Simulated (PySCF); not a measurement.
AlCl3H2O, neutral, multiplicity 1. Atoms are numbered in the order given.

```xyz
7

Al     0.0266    -0.0548     0.0000
Cl     0.1679    -2.1548     0.0000
Cl     0.4765     0.9593     1.8149
Cl     0.4765     0.9593    -1.8149
O     -1.8935     0.3685     0.0000
H     -2.1267     0.8910    -0.7878
H     -2.1267     0.8910     0.7878
```
Charge 0, spin multiplicity 1.

The structure is a stationary point at B3LYP-D3(BJ)/def2-SVP. The structure was generated by enumeration; whether it is a known compound was not checked.

These are PBE/def2-TZVP run with PySCF values and carry that method's errors.

ESP charges are fitted to the potential on shells at 1.4 to 2.0 van der Waals radii. Atomic charges (e):

| atom | ESP fit | Löwdin | IAO | Mulliken | meta-Löwdin |
|---|---|---|---|---|---|
| Al1 | 0.45 | -1.30 | 0.90 | ___ | 0.80 |
| Cl2 | -0.20 | 0.30 | -0.36 | ___ | -0.33 |
| Cl3 | -0.25 | 0.26 | -0.38 | ___ | -0.36 |
| Cl4 | -0.25 | 0.26 | -0.38 | ___ | -0.36 |
| O5 | -0.55 | 0.06 | -0.59 | ___ | -0.54 |
| H6 | 0.40 | 0.21 | 0.40 | ___ | 0.39 |
| H7 | 0.40 | 0.21 | 0.40 | ___ | 0.39 |

Q: Some entries are withheld; supply them. (The exact figures need the calculation; the answer reports its results.)

A: 
- Al1, Mulliken: 0.44
- Cl2, Mulliken: -0.23
- Cl3, Mulliken: -0.26
- Cl4, Mulliken: -0.26
- O5, Mulliken: -0.41
- H6, Mulliken: 0.36
- H7, Mulliken: 0.36
